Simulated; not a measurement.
Species: Rf90+. Configuration: [Ne] 3s2 3p2. Calculated with a radial shooting solver on a logarithmic mesh with Libxc functionals: Dirac Kohn-Sham, LDA (Slater exchange, Perdew-Wang correlation), spin-unpolarised, spherical densities, finite nucleus; open shells are shared between the two j in proportion to 2j + 1; Fermi nuclear charge, rms radius 5.95 fm (estimated from 0.836 A^(1/3) + 0.57 fm).

Normalised radial functions P(r) = r R(r) (large component), r in bohr:

r,2p1/2,3s1/2
0.0005973,0.2595,0.6555
0.0008225,0.3359,0.7863
0.001133,0.4356,0.9298
0.00156,0.5680,1.0785
0.002148,0.7463,1.2174
0.002958,0.9886,1.3205
0.004074,1.3176,1.3463
0.00561,1.7588,1.2370
0.007726,2.3309,0.9240
0.01073,3.0456,0.3342
0.01477,3.8000,-0.4901
0.02034,4.4445,-1.3918
0.02801,4.7119,-1.9772
0.03858,4.3300,-1.6976
0.05312,3.2490,-0.2327
0.07316,1.8363,1.9002
0.1007,0.7004,3.2651
0.1387,0.1551,2.8033
0.1911,0.0162,1.2955
0.2652,0.0005,0.2718
0.3653,0.0000,0.0222

2p1/2: eigenvalue -39173 eV, 0 radial nodes, <r> = 0.0362 bohr, 90 % of the charge inside 0.0625 bohr. 3s1/2: eigenvalue -16017.8 eV, 2 radial nodes at r = 0.0123, 0.0551 bohr, <r> = 0.114 bohr, 90 % of the charge inside 0.169 bohr.

Time and hardware: the calculation behind this took 0.05 s of wall time on one thread (processor not recorded).
